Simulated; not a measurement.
Strength of the Si–Si bond: C2H8Si2 → C2H5Si + SiH3

Species: C2H8Si2 `C=C[SiH2][SiH3]`, singlet; C2H5Si `C=C[SiH2]`, doublet; SiH3 (silyl radical) `[SiH3]`, doublet. 

Shapes, held fixed at every level: PBE0-D4/def2-TZVP. Flexible molecules stand in one conformer, not always the lowest. Programs: an electronic-structure code. The zero-point and thermal change to 298 K, harmonic and unscaled (PBE0-D4/def2-TZVP), is -11.5 kJ/mol.

Problem. Estimate ΔH(298 K) of this reaction.

Solution. B2PLYP/def2-TZVPP gives ΔH(298 K) = +297.2 kJ/mol; the levels span +285.8 to +335.1. The median of the levels is +297.9. No measured value is set beside it here. Spin contamination: C2H5Si (⟨S²⟩ up to 0.90). Open shells run unrestricted unless RO is named. Core time is wall time times threads, on shared x86 and Arm servers, and rough.

```json
{"level": "SPW92/def2-TZVPP", "kind": "LDA", "ΔH(298 K) (kJ/mol)": "+335.1", "core time (sum over the molecules)": "8.4 s"}
{"level": "PBE-D4/def2-TZVPP", "kind": "GGA", "ΔH(298 K) (kJ/mol)": "+297.9", "core time (sum over the molecules)": "16 s"}
{"level": "r2SCAN-D4/def2-TZVPP", "kind": "meta-GGA", "ΔH(298 K) (kJ/mol)": "+285.8", "core time (sum over the molecules)": "33 s"}
{"level": "B3LYP-D4/def2-TZVPP", "kind": "global hybrid", "ΔH(298 K) (kJ/mol)": "+296.6", "core time (sum over the molecules)": "26 s"}
{"level": "PBE0-D4/def2-TZVPP", "kind": "global hybrid", "ΔH(298 K) (kJ/mol)": "+301.6", "core time (sum over the molecules)": "20 s"}
{"level": "wB97X-V/def2-TZVPP", "kind": "range-separated hybrid", "ΔH(298 K) (kJ/mol)": "+322.0", "core time (sum over the molecules)": "50 s"}
{"level": "B2PLYP/def2-TZVPP", "kind": "double hybrid", "ΔH(298 K) (kJ/mol)": "+297.2", "core time (sum over the molecules)": "32 s"}
```

Cost: 24 timed runs behind this (inputs of 4 to 12 atoms) needed 0.35 s to 1.8 min of wall time each (median 3.2 s), on 2 to 4 threads of AMD EPYC 7R13 (where recorded). For example: PBE-D4/def2-TZVPP single point (3 runs), 0.6 to 3.4 s each; r2SCAN-D4/def2-TZVPP single point (3 runs), 1.6 to 9 s each; B3LYP-D4/def2-TZVPP single point (3 runs), 0.65 to 5.5 s each; PBE0-D4/def2-TZVP vibrational analysis (3 runs), 19 s to 1.8 min each. This isn't a like-for-like benchmark. Some hosts were shared with other jobs. The program was a development build.
